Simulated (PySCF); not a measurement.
Compound: C6H11NSi2.
Structure used (PBE0-D3(BJ)/def2-SVP), in Å, numbered top down from 1:
```
atom  x, y, z in Å
C1     4.2335    1.2682   -0.3319
C2     3.4086    1.3389    0.5495
C3     2.4167    1.4308    1.6202
C4     1.1806    0.7024    1.3445
C5     0.1448    0.0973    1.1252
Si6   -1.3777   -0.8463    0.6844
Si7   -0.6568   -2.5192   -0.7958
N8    -2.6360    0.0935   -0.0413
C9    -2.5492    0.6877   -1.3543
H10    4.9627    1.2007   -1.1176
H11    2.1792    2.4935    1.8070
H12    2.8577    1.0521    2.5597
H13   -1.9393   -1.4170    1.9447
H14    0.2506   -3.4616   -0.0700
H15   -1.8164   -3.2931   -1.3411
H16    0.1003   -1.9257   -1.9418
H17   -3.2457    0.5975    0.5943
H18   -3.5501    0.8245   -1.7964
H19   -2.0327    1.6665   -1.3759
H20   -1.9928    0.0194   -2.0317
```

Computed with PySCF at PBE0/pcSseg-1, non-relativistic, on one gas-phase PBE0-D3(BJ)/def2-SVP geometry that isn't relaxed in the solvent. The solvent is an IEF-PCM continuum (cavity from Bondi-type radii × 1.2). Specific hydrogen bonds and non-electrostatic terms are outside this model.

Gas phase at PBE0/pcSseg-1: HOMO -6.84 eV, LUMO -0.29 eV, dipole 1.75 D.

What does the continuum do to the energy, the frontier levels and the dipole at PBE0/pcSseg-1 in acetone and dimethylsulfoxide?

```tsv
solvent	ε	E(solvent) − E(gas) (kcal/mol)	polarisation term (kcal/mol)	distortion of the solute (kcal/mol)	HOMO (eV)	LUMO (eV)	dipole (D)
acetone	20.49	-6.09	-6.76	0.67	-6.80	-0.33	2.19
dimethylsulfoxide	46.83	-6.40	-7.14	0.74	-6.80	-0.34	2.21
```

The first energy column is the sum of the next two and covers electrostatics alone. From acetone to dimethylsulfoxide the lowering changes by a factor 1.05, Onsager's factor (ε − 1)/(2ε + 1) by 1.04 and ε itself by 2.3.

Which radius a makes the point-dipole formula ΔE = −[(ε − 1)/(2ε + 1)]·μ²/a³ give the value in dimethylsulfoxide, with the gas-phase dipole?

μ = 0.689 au and |ΔE| = 0.01020 Eh give a = 1.49 Å; the farthest nucleus lies 5.23 Å from the centroid of the nuclei, so such a sphere wouldn't even hold the nuclei. The formula assumes a rigid point dipole at the centre of a sphere.

Give the dipole vector in the frame of the coordinates (D, pointing from negative to positive charge), gas and dimethylsulfoxide.

Gas (-0.15, 1.73, 0.24), solvent (-0.21, 2.16, 0.41). Its length changes by +26 % and its direction by 3°.

Which Hirshfeld charges (PBE0/pcSseg-1) respond most in acetone (means over atoms taken as equivalent)?

```
atoms             environment  gas (e)  solvent (e)  change
   C5           alkyne carbon   -0.180       -0.194  -0.014
  H11      methylene hydrogen   +0.073       +0.086  +0.013
  H12      methylene hydrogen   +0.074       +0.086  +0.012
   C1  terminal alkyne carbon   -0.116       -0.127  -0.011
  H10         alkyne hydrogen   +0.097       +0.107  +0.010
   C2           alkyne carbon   -0.039       -0.049  -0.010
```

Which Mayer bond orders change most in acetone?

```csv
bond,length (Å),gas,solvent,change
C1–C2,1.209,2.603,2.567,-0.036
C4–C5,1.219,2.580,2.562,-0.018
Si6–N8,1.730,1.044,1.061,+0.017
C3–H11,1.105,0.896,0.885,-0.011
C3–H12,1.105,0.896,0.885,-0.011
C1–H10,1.074,1.123,1.133,+0.010
N8–H17,1.015,0.923,0.914,-0.009
N8–C9,1.444,0.969,0.963,-0.006
```

On one thread of an Arm Neoverse N1, no GPU, shared host with 64 logical CPUs at a one-minute load of 62, this took 82 s wall and 1.2 GiB of memory at its peak. This is the whole shielding run at PBE0/pcSseg-1 in dimethylsulfoxide, SCF included.
